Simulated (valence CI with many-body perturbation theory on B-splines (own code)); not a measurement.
E1 transitions of Ts34+

Method: configuration interaction combined with many-body perturbation theory (CI+MBPT): five valence electrons over a frozen Dirac-Fock core [Xe] 4f14 5d10, a basis of 7 s, 7 p, 7 d, 7 f, 4 g, 2 h functions for each j, with the one-electron correlation potential Σ1 (screened to all orders), the two-electron term Σ2, the three-electron term Σ3, Breit, model QED; selected single and double excitations, second order for the rest, scaled by the run's own slope (own B-spline code, finite nucleus).

The last digits are not significant, and no measured levels were compared; by estimate large intervals hold to a few tenths of a per cent, small ones and those within an open d or f shell to about a per cent. Core correlation moves these levels by up to 20000 cm⁻¹, and in measured spectra 5 to 20 % of such shifts remained as error; rates that hang on mixing are uncertain with them. Among the levels kept, up to 340 cm⁻¹ of a level comes from second order outside the variational space, and about a tenth of that is noise between levels of different J, which matters for small intervals. The start configuration was taken from a lighter ion of the sequence.

Lines 1 to 50 of 111 in falling wavelength, among levels below 26.454 eV, chosen from the strongest by gf and those to the six lowest levels. Wavelengths and rates use the calculated energies. Electric multipoles are in the length gauge, E1 and E2 with the static RPA response of the core. Weak lines are less certain than strong ones. Lines between different terms over intervals too small for the method are left out, as are lines whose strength nearly cancels. The highest levels of a list are the least certain.

Levels are named by their leading jj configuration (3d3/2^4 stands for four electrons in 3d with j = 3/2), which in mixed levels can hold well under half, so a name can repeat and another be missing. Letters in brackets count levels of one name in rising energy.

| λ vac (Å) | Upper | Lower | A (s⁻¹) | log gf | Branch % |
| --- | --- | --- | --- | --- | --- |
| 23530 | (5f5/2^4 6s) J=3/2 | (5f5/2^4 5f7/2) J=5/2 [b] | 1.64e+00 | -6.27 | 0.0 |
| 21700 | (5f5/2^3 5f7/2^2) J=9/2 [c] | (5f5/2^3 5f7/2 6s) J=9/2 | 2.09e-01 | -6.83 | 0.0 |
| 21380 | (5f5/2^3 5f7/2^2) J=9/2 [c] | (5f5/2^3 5f7/2 6s) J=11/2 | 3.96e-01 | -6.57 | 0.0 |
| 19810 | (5f5/2^3 5f7/2^2) J=5/2 [c] | (5f5/2^3 5f7/2 6s) J=7/2 | 2.90e-01 | -6.99 | 0.0 |
| 17210 | (5f5/2^3 5f7/2 6s) J=7/2 | (5f5/2^3 5f7/2^2) J=9/2 [c] | 2.15e+00 | -6.12 | 0.0 |
| 13370 | (5f5/2^3 5f7/2 6s) J=13/2 | (5f5/2^3 5f7/2^2) J=13/2 [c] | 4.04e-01 | -6.82 | 0.0 |
| 12300 | (5f5/2^3 5f7/2^2) J=11/2 [b] | (5f5/2^3 5f7/2 6s) J=9/2 | 3.76e+00 | -5.99 | 0.1 |
| 12190 | (5f5/2^3 5f7/2^2) J=11/2 [b] | (5f5/2^3 5f7/2 6s) J=11/2 | 2.46e+00 | -6.18 | 0.0 |
| 10860 | (5f5/2^4 6s) J=1/2 | (5f5/2^3 5f7/2^2) J=1/2 | 1.68e+01 | -6.23 | 0.7 |
| 10100 | (5f5/2^4 6s) J=5/2 | (5f5/2^4 5f7/2) J=5/2 [b] | 1.08e+00 | -7.00 | 0.0 |
| 8683 | (5f5/2^4 6s) J=1/2 | (5f5/2^3 5f7/2^2) J=3/2 [a] | 4.04e+00 | -7.04 | 0.2 |
| 7880 | (5f5/2^3 5f7/2 6s) J=7/2 | (5f5/2^3 5f7/2^2) J=7/2 [b] | 9.63e+00 | -6.14 | 0.0 |
| 7642 | (5f5/2^3 5f7/2^2) J=11/2 [c] | (5f5/2^3 5f7/2 6s) J=9/2 | 8.12e+00 | -6.07 | 0.1 |
| 7602 | (5f5/2^3 5f7/2^2) J=11/2 [c] | (5f5/2^3 5f7/2 6s) J=11/2 | 4.28e+00 | -6.35 | 0.0 |
| 7178 | (5f5/2^4 5f7/2) J=11/2 [b] | (5f5/2^4 6s) J=9/2 | 1.98e+00 | -6.74 | 1.1 |
| 7023 | (5f5/2^3 5f7/2^2) J=9/2 [d] | (5f5/2^3 5f7/2 6s) J=11/2 | 9.61e+00 | -6.15 | 0.0 |
| 6810 | (5f5/2^3 5f7/2 6s) J=13/2 | (5f5/2^3 5f7/2^2) J=15/2 [b] | 2.04e+01 | -5.70 | 0.1 |
| 6560 | (5f5/2^3 5f7/2 6s) J=7/2 | (5f5/2^3 5f7/2^2) J=5/2 [b] | 2.16e+00 | -6.95 | 0.0 |
| 6424 | (5f5/2^3 5f7/2 6s) J=9/2 | (5f5/2^3 5f7/2^2) J=11/2 [a] | 1.22e+01 | -6.12 | 0.0 |
| 6301 | (5f5/2^3 5f7/2 6s) J=9/2 | (5f5/2^3 5f7/2^2) J=7/2 [a] | 4.87e+00 | -6.54 | 0.0 |
| 6127 | (5f5/2^4 5f7/2) J=9/2 [b] | (5f5/2^4 6s) J=7/2 | 1.79e+01 | -6.00 | 4.7 |
| 5852 | (5f5/2^4 6s) J=9/2 | (5f5/2^4 5f7/2) J=11/2 [a] | 9.59e+00 | -6.31 | 4.2 |
| 5041 | (5f5/2^3 5f7/2 6s) J=3/2 | (5f5/2^3 5f7/2^2) J=5/2 [b] | 8.89e+00 | -6.87 | 0.0 |
| 4899 | (5f5/2^3 5f7/2 6s) J=5/2 | (5f5/2^3 5f7/2^2) J=7/2 [b] | 3.35e+01 | -6.14 | 0.0 |
| 4354 | (5f5/2^3 5f7/2 6s) J=5/2 | (5f5/2^3 5f7/2^2) J=5/2 [b] | 2.31e+01 | -6.40 | 0.0 |
| 4317 | (5f5/2^4 6s) J=9/2 | (5f5/2^4 5f7/2) J=9/2 [a] | 2.45e+01 | -6.16 | 10.6 |
| 3896 | (5f5/2^3 5f7/2 6s) J=9/2 | (5f5/2^3 5f7/2^2) J=9/2 [a] | 6.07e+01 | -5.86 | 0.1 |
| 3804 | (5f5/2^3 5f7/2 6s) J=7/2 | (5f5/2^3 5f7/2^2) J=7/2 [a] | 1.10e+01 | -6.72 | 0.0 |
| 3695 | (5f5/2^4 6s) J=7/2 | (5f5/2^4 5f7/2) J=5/2 [a] | 2.70e-01 | -8.35 | 0.0 |
| 3410 | (5f5/2^3 5f7/2^2) J=5/2 [a] | (5f5/2^4 6s) J=5/2 | 1.11e+02 | -5.94 | 0.3 |
| 3244 | (5f5/2^3 5f7/2 6s) J=13/2 | (5f5/2^3 5f7/2^2) J=13/2 [a] | 8.32e+00 | -6.74 | 0.0 |
| 3176 | (5f5/2^3 5f7/2 6s) J=3/2 | (5f5/2^3 5f7/2^2) J=3/2 [a] | 2.05e+01 | -6.91 | 0.0 |
| 3075 | (5f5/2^4 6s) J=7/2 | (5f5/2^4 5f7/2) J=7/2 [a] | 4.54e+01 | -6.29 | 1.0 |
| 2889 | (5f5/2^3 5f7/2 6s) J=5/2 | (5f5/2^3 5f7/2^2) J=3/2 [a] | 4.74e+01 | -6.45 | 0.1 |
| 2875 | (5f5/2^3 5f7/2 6s) J=13/2 | (5f5/2^3 5f7/2^2) J=15/2 [a] | 3.71e+02 | -5.19 | 1.1 |
| 2859 | (5f5/2^3 5f7/2^2) J=5/2 [a] | (5f5/2^4 6s) J=3/2 | 3.65e+02 | -5.57 | 1.0 |
| 2771 | (5f5/2^3 5f7/2 6s) J=7/2 | (5f5/2^3 5f7/2^2) J=9/2 [a] | 1.00e+02 | -6.03 | 0.1 |
| 2680 | (5f5/2^3 5f7/2 6s) J=3/2 | (5f5/2^3 5f7/2^2) J=5/2 [a] | 5.31e+01 | -6.64 | 0.0 |
| 2507 | (5f5/2^4 5f7/2) J=7/2 [c] | (5f5/2^4 6s) J=5/2 | 4.24e+02 | -5.50 | 18.0 |
| 2473 | (5f5/2^3 5f7/2 6s) J=5/2 | (5f5/2^3 5f7/2^2) J=5/2 [a] | 3.41e+01 | -6.73 | 0.0 |
| 2450 | (5f5/2^3 5f7/2^2) J=3/2 [a] | (5f5/2^4 6s) J=3/2 | 3.97e+02 | -5.84 | 1.7 |
| 2367 | (5f5/2^4 6s) J=3/2 | (5f5/2^4 5f7/2) J=1/2 | 1.94e+02 | -6.19 | 0.1 |
| 2319 | (5f5/2^3 5f7/2^2) J=1/2 | (5f5/2^4 6s) J=3/2 | 4.67e+02 | -6.12 | 1.9 |
| 2294 | (5f5/2^3 5f7/2^2) J=9/2 [a] | (5f5/2^4 6s) J=9/2 | 1.49e+02 | -5.93 | 0.5 |
| 2136 | (5f5/2^3 5f7/2^2) J=5/2 [b] | (5f5/2^4 6s) J=5/2 | 1.16e+03 | -5.32 | 4.7 |
| 2109 | (5f5/2^4 6s) J=9/2 | (5f5/2^4 5f7/2) J=7/2 [a] | 9.63e+01 | -6.19 | 41.8 |
| 2103 | (5f5/2^4 6s) J=1/2 | (5f5/2^4 5f7/2) J=3/2 [b] | 1.57e+03 | -5.68 | 69.4 |
| 1987 | (5f5/2^4 6s) J=3/2 | (5f5/2^4 5f7/2) J=3/2 [a] | 2.20e+03 | -5.28 | 1.1 |
| 1906 | (5f5/2^3 5f7/2^2) J=5/2 [b] | (5f5/2^4 6s) J=3/2 | 1.77e+03 | -5.24 | 7.2 |
| 1873 | (5f5/2^3 5f7/2^2) J=7/2 [a] | (5f5/2^4 6s) J=9/2 | 2.54e+02 | -5.97 | 1.0 |

Timing: the calculation behind this took 25 min of wall time on one thread of Intel Xeon at 2.3 GHz. The host was shared with other jobs, which can slow a run.
